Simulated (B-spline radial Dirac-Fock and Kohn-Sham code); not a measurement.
# Ionisation of each subshell: Ra

System: the Ra atom, configuration 1s2 2s2 2p6 3s2 3p6 3d10 4s2 4p6 4d10 4f14 5s2 5p6 5d10 6s2 6p6 6d1 7s1 (an excited configuration); nuclear rms radius 5.7211 fm (A = 226).

Input of the calculation (task.json; shells as n, l, electrons):

```json
{"items": [{
  "Z": 88,
  "q": 0,
  "cfg": [[1, 0, 2], [2, 0, 2], [2, 1, 6], [3, 0, 2], [3, 1, 6], [3, 2, 10], [4, 0, 2], [4, 1, 6], [4, 2, 10], [4, 3, 14], [5, 0, 2], [5, 1, 6], [5, 2, 10], [6, 0, 2], [6, 1, 6], [6, 2, 1], [7, 0, 1]],
  "A": 226,
  "rrms": 5.7211,
  "do": ["binding"]
}]}
```

Command: `python xray_run.py task.json out`

These are calculated numbers from a radial finite-basis atomic code; the model is Dirac-Fock (average of configuration) total-energy differences with a finite nucleus, the Breit interaction including its frequency dependence, and self-energy and vacuum-polarisation corrections. Electron correlation is not included. Energies are counted from the vacuum level. Subshells whose hole state is unreliable or did not converge are left out.

All terms are in eV, carry their sign (relaxation lowers the binding energy) and add up to the binding energy; ⟨r⟩ is the mean radius of the orbital in the initial state.

```csv
subshell,−ε (Koopmans),relaxation,Gaunt,retardation,QED,binding energy,⟨r⟩ (bohr)
K,104647.4,-101.93,-454.72,43.53,-218.72,103915.6,0.015
L1,19391.6,-61.49,-53.80,4.08,-35.14,19245.2,0.060
L2,18641.9,-67.01,-91.35,9.04,-2.01,18490.5,0.049
L3,15562.6,-61.73,-59.15,13.72,-4.33,15451.1,0.059
M1,4888.9,-35.01,-10.28,0.74,-8.25,4836.1,0.157
M2,4550.1,-36.49,-17.71,1.45,-0.69,4496.7,0.148
M3,3841.3,-33.58,-10.99,2.71,-1.13,3798.3,0.165
M4,3300.6,-37.13,-7.81,0.74,0.61,3257.0,0.143
M5,3154.9,-36.15,-5.39,0.81,0.24,3114.4,0.148
N1,1242.5,-16.33,-2.19,0.15,-2.13,1222.0,0.343
N2,1091.1,-16.42,-3.92,0.30,-0.12,1070.9,0.343
N3,908.3,-14.87,-2.15,0.61,-0.23,891.6,0.377
N4,663.9,-15.03,-1.11,0.08,0.19,648.1,0.377
N5,629.7,-14.56,-0.55,0.10,0.10,614.8,0.387
N6,308.5,-15.09,0.26,-0.10,0.16,?,0.384
N7,300.0,-14.84,0.50,-0.10,0.13,285.7,0.390
O1,271.6,-6.77,-0.36,0.01,-0.47,264.0,0.737
O2,212.9,-6.49,-0.69,0.04,0.00,205.8,0.773
O3,172.9,-5.84,-0.30,0.11,-0.02,166.8,0.850
O4,84.28,-5.17,-0.03,-0.01,0.06,79.13,0.979
O5,78.43,-4.98,0.06,-0.01,0.04,73.54,1.009
P2,25.99,-2.06,-0.08,0.00,0.01,23.86,1.929
P3,19.68,-1.71,-0.02,0.01,0.00,17.97,2.178
"P4,5",2.89,-0.22,0.01,0.00,0.01,2.68,4.724
Q1,4.60,-0.24,0.00,0.00,-0.01,4.35,5.091
```

Problem. Which binding energy belongs in the row of N6?

Solution. 293.7 eV, the sum of the terms in that row (to rounding).

For the deepest level, K (1s), the Breit terms make up -0.396 % of the binding energy, QED -0.210 % and orbital relaxation -0.098 %.

Spin-orbit splittings: 2p 3039.4 eV, 3p 698.4 eV, 3d 142.7 eV, 4p 179.3 eV, 4d 33.28 eV, 4f 7.95 eV, 5p 38.94 eV, 5d 5.59 eV.
